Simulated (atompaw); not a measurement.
**Building the PAW (atompaw) potential for Cl (LDA (PW92), non-relativistic).**

atompaw 4.2.0.5 input, output lines left out:

```
Cl 17
LDA-PW loggrid 1500 logderivrange -6 5 276
3 3 0 0 0 0
3 1 2
0 0 0
c
c
v
c
v
2
1.55 1.15 1.40 0.90
y
-2.1
n
y
-2.8
n
y
-0.05
y
2.6
n
bloechl sinc
3 0 ultrasoft
```

All-electron outer shells of the reference configuration (LDA (PW92), non-relativistic, ld1.x):

```tsv
shell	level (eV)	outermost node (bohr)	outermost maximum (bohr)
3s	-58.62	0.55	1.23
3p	-45.22	0.52	1.31
```

Task: Does this generation succeed?

Result: No. atompaw 4.2.0.5 stopped with "atompaw: terminating projector 1000": the iteration for the Blöchl projector did not settle.

The atompaw run behind this lasted 0.15 s of wall time on one thread (processor not recorded).
